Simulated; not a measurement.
Results of a calculation; reference values are marked as such.
Initial-state core-level shifts of neutral meitnerium when its valence configuration changes from [Rn] 5f14 6d7 7s2. Level of theory: Dirac Kohn-Sham, LDA (Slater exchange, Perdew-Wang correlation), spin-unpolarised, spherical densities, finite nucleus; open shells are shared between the two j in proportion to 2j + 1; Fermi nuclear charge, rms radius 6.02 fm (estimated from 0.836 A^(1/3) + 0.57 fm) (a radial shooting solver on a logarithmic mesh with Libxc functionals). Shifts are changes of the shell-averaged eigenvalues in eV (positive: less bound); the change of the density at the nucleus, which sets a Mossbauer isomer shift, is in e/bohr^3, on a base of 2.662e+07.

valence,1s,2s,3d,6s,density at nucleus
5f13 6d7 7s2 7p1,-11.376,-11.948,-12.673,-7.973,+1106
5f13.5 6d7.5 7s2,-3.707,-3.948,-4.310,-2.037,+383
5f14 6d7 7s1.5 7p0.5,-1.134,-1.107,-1.107,-1.107,-482
5f13.5 6d9.5,-1.040,-1.055,-1.423,+0.789,-1923
5f14 6d8 7s1,+1.343,+1.459,+1.455,+1.427,-1177
5f13 6d9 7s1,-5.968,-6.336,-7.077,-2.504,-465
5f14 6d7 7s1 7p1,-2.184,-2.131,-2.130,-2.128,-995
5f13.5 6d7 7s2 7p0.5,-5.638,-5.916,-6.274,-3.973,+542
5f13.5 6d6.5 7s2 7p1,-7.537,-7.858,-8.211,-5.871,+710

Cost: 10 timed runs behind this took 0.19 to 0.21 s of wall time each (median 0.2 s), on one thread (processor not recorded).
